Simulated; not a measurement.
All-electron atom: the dysprosium ion Dy2+ in [Xe] 4f10. Method: scalar-relativistic Kohn-Sham, revPBE, spin-polarised, spherical densities, point nucleus; open shells are filled with parallel spins first (spin-orbit coupling, left out, can overturn this in heavy ions); computed with a radial shooting solver on a logarithmic mesh with Libxc functionals.

Normalised radial functions P(r) = r R(r), r in bohr:

```
   r/bohr * 4d down, o 5p up, + 5p down (the largest magnitude, 1.43, reaches the edge; | marks zero, & curves that meet)
 0.001151                             &
 0.001524                             &
 0.002016                             &
 0.002667                             &
 0.003529                             &
 0.004669                             &
 0.006178                             &
 0.008175                             *&
  0.01082                             *&
  0.01431                             * &
  0.01894                             |*&
  0.02505                             |* &
  0.03289                             | * &
  0.04351                             |   &
  0.05757                             |   & *
  0.07617                             | &       *
   0.1008                            &|            *
   0.1334                        &    |              *
   0.1764                       &     |            *
   0.2335                          &  |   *
   0.3089                   *         |   &
   0.4087       *                     |       +o
   0.5408  *                          |      &
   0.7155       *                   & |
   0.9392                *&           |
    1.243           o+          *     |
    1.644             &             * |
    2.176                   &         *
    2.879                        +o   *
    3.809                            &*
    5.039                             &
```

4d down: eigenvalue -164.92 eV, 1 radial node at r = 0.256 bohr, <r> = 0.610 bohr, 90 % of the charge inside 0.918 bohr. 5p up: eigenvalue -39.890 eV, 3 radial nodes at r = 0.0911, 0.267, 0.674 bohr, <r> = 1.52 bohr, 90 % of the charge inside 2.24 bohr. 5p down: eigenvalue -38.641 eV, 3 radial nodes at r = 0.0911, 0.267, 0.675 bohr, <r> = 1.55 bohr, 90 % of the charge inside 2.27 bohr.

Cost: the calculation behind this needed 0.39 s of wall time on one thread of Arm Neoverse N1. The host was shared with other jobs, which can slow a run.
